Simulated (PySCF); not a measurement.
# `[ZrH4]`, H₄Zr: shieldings with and without spin–orbit coupling

Geometry:
```json
{"atom": "Zr1", "x (Å)": "0.015", "y (Å)": "-0.022", "z (Å)": "-0.012"}
{"atom": "H2", "x (Å)": "0.018", "y (Å)": "-0.046", "z (Å)": "1.832"}
{"atom": "H3", "x (Å)": "1.752", "y (Å)": "-0.036", "z (Å)": "-0.631"}
{"atom": "H4", "x (Å)": "-0.835", "y (Å)": "1.502", "z (Å)": "-0.605"}
{"atom": "H5", "x (Å)": "-0.876", "y (Å)": "-1.508", "z (Å)": "-0.645"}
```

[PySCF 2.14 with density-fitted X2C routines: GIAO shieldings; PBE0/pcJ-1 (dyall-v2z on Zr), isolated molecule, finite nuclei, structure from PBE0-D3(BJ)/def2-SVP]

Equivalent atoms are averaged.

Isotropic shieldings, Schrödinger Hamiltonian:
| atoms | σ (ppm) |
| --- | --- |
| Zr1 | -1641 |
| H2/H3/H4/H5 | 20.94 |

**Question.** How do these values change with scalar relativity and with spin–orbit coupling?

**Answer.** 
| atoms | place against the nearest atom past Zn | scalar change | spin change | σ, full (ppm) |
| --- | --- | --- | --- | --- |
| Zr1 | itself | +212 | +380 | -1049 |
| H2/H3/H4/H5 | bonded | +0.35 | -8.68 | 12.61 |

Scalar change: spin-free X2C less non-relativistic. Spin change: spin–orbit X2C less spin-free X2C; at a heavy nucleus it also holds the spin-dependent field terms, which shield all compounds of the element alike (a few ppm at F already). At H2/H3/H4/H5 (bonded): deshielded by 8.68 ppm, so its chemical shift rises against a spin-free estimate.

**Question.** How much does spin–orbit coupling lower the total energy, and what happens to the HOMO–LUMO gap?

**Answer.** With screened-nuclear spin–orbit coupling the energy falls by 5.2 eV, nearly all of it in the cores of the heavy atoms; the gap goes from 6.12 to 6.10 eV.

Time and hardware: 3 timed runs behind this (PBE0/pcJ-1 Zr:dyall-v2z NMR shielding; inputs of 5 atoms) needed 8.1 to 34 s of wall time each, on one thread of Arm Neoverse V2. The hosts were shared with other jobs, which can slow a run.
